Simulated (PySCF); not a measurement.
Isomers of C4H9ClO2Si2, one GFN2-xTB conformer each. Single-point energies are computed at PBE0/pcSseg-1 (PySCF, gas phase, no added dispersion term), electronic only.

| SMILES | GFN2-xTB relative energy (kcal/mol) |
| --- | --- |
| [SiH3]OCOC1=C([SiH2]Cl)C1 | 72.1 |
| CC(=O)[C@@H]1C[Si@H](Cl)O[SiH2]1 | 0.0 |
| CO[SiH2]/C=C(/C=O)[SiH2]Cl | 63.7 |

Conformers: `[SiH3:1][O:2][CH2:3][O:4][C:5]1=[C:6]([SiH2:7][Cl:8])[CH2:9]1` with Si1–O2–C3–O4 41°, O2–C3–O4–C5 68°, C3–O4–C5–C6 3°, C5–C6–Si7–Cl8 97°; `[CH3:1][C:2](=[O:3])[C@@H:4]1[CH2:5][Si@H:6]([Cl:7])[O:8][SiH2:9]1` with C1–C2–C4–C5 -157°, C2–C4–C5–Si6 -147°, C4–C5–Si6–Cl7 135°, C5–Si6–O8–Si9 -3°, Si6–O8–Si9–C4 -11°; `[CH3:1][O:2][SiH2:3]/[CH:4]=[C:5](/[CH:6]=[O:7])[SiH2:8][Cl:9]` with C1–O2–Si3–C4 -171°, O2–Si3–C4–C5 35°, C4–C5–C6–O7 167°, C4–C5–Si8–Cl9 45°.

Question: What does PBE0/pcSseg-1 give for the same structures?

Answer: 
| SMILES | PBE0/pcSseg-1 E (Eh) | PBE0/pcSseg-1 (kcal/mol) | GFN2-xTB (kcal/mol) | point group |
| --- | --- | --- | --- | --- |
| CC(=O)[C@@H]1C[Si@H](Cl)O[SiH2]1 | -1346.80096 | 0.0 | 0.0 | C1 |
| CO[SiH2]/C=C(/C=O)[SiH2]Cl | -1346.69533 | 66.3 | 63.7 | C1 |
| [SiH3]OCOC1=C([SiH2]Cl)C1 | -1346.63068 | 106.8 | 72.1 | C1 |

Both levels put the same isomer lowest; measured from each level's own lowest isomer, the values differ by up to 34.7 kcal/mol ([SiH3]OCOC1=C([SiH2]Cl)C1: 72.1 against 106.8). As drawn, the lowest has a C=O bond, which the highest lacks; the highest has a three-membered ring and a C=C bond outside aromatic rings, which the lowest lacks.

Question: Which frontier levels, dipoles and rotational constants go with these structures?

Answer: 
| SMILES | HOMO (eV, PBE0/pcSseg-1) | LUMO (eV) | dipole (D) | A, B, C (MHz) |
| --- | --- | --- | --- | --- |
| CC(=O)[C@@H]1C[Si@H](Cl)O[SiH2]1 | -7.39 | -0.52 | 3.63 | 2036, 583.3, 512.6 |
| CO[SiH2]/C=C(/C=O)[SiH2]Cl | -7.60 | -2.39 | 3.63 | 1306, 729.7, 552.2 |
| [SiH3]OCOC1=C([SiH2]Cl)C1 | -7.01 | -0.60 | 2.34 | 1647, 483.7, 449.2 |

Cost: 3 timed runs behind this (PBE0/pcSseg-1 NMR shielding; inputs of 18 atoms) took 52 to 61 s of wall time each, on one thread of Arm Neoverse V1. The hosts were shared with other jobs.
